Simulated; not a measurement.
Spin states of hydrogen bromide, started from a rough parent molecule geometry. Each multiplicity (1, 3) was relaxed separately, from its own r2SCANh/def2-TZVP geometry; that of the singlet:

```xyz
2

Br     0.7086     0.0103     0.0186
H     -0.7086    -0.0103    -0.0186
```

Charge 0. Energies are electronic, without zero-point terms. Runs at multiplicity 5 are not shown (unconverged, doubtful or too high), so this orders the listed states alone. The multiplicity alone is fixed; the spatial state is the one that the search reached.

Results with frozen-core CCSD(T)/def2-TZVP (restricted for the singlet, unrestricted otherwise):

```json
[
 {"state": "singlet", "ΔE (kcal/mol)": "0.0", "<S²> of the reference": "0.00", "point group": "C∞v", "bonding": "same bonds", "Hessian": "minimum"},
 {"state": "triplet", "ΔE (kcal/mol)": "89.4", "<S²> of the reference": "2.01", "point group": "C∞v", "bonding": "separated Br + H (closest contact Br···H 4.5 Å), [Br].[H]", "Hessian": "shallow minimum of a very loose contact (lowest mode 29 cm⁻¹)"}
]
```

- singlet: Bonds (Å): Br1–H2 1.421.
- triplet: Shortest distance (Å): Br1···H2 4.47.

triplet: Which piece holds the spin is not read from the run.
triplet: Distances between the pieces and their soft modes are only loosely converged.
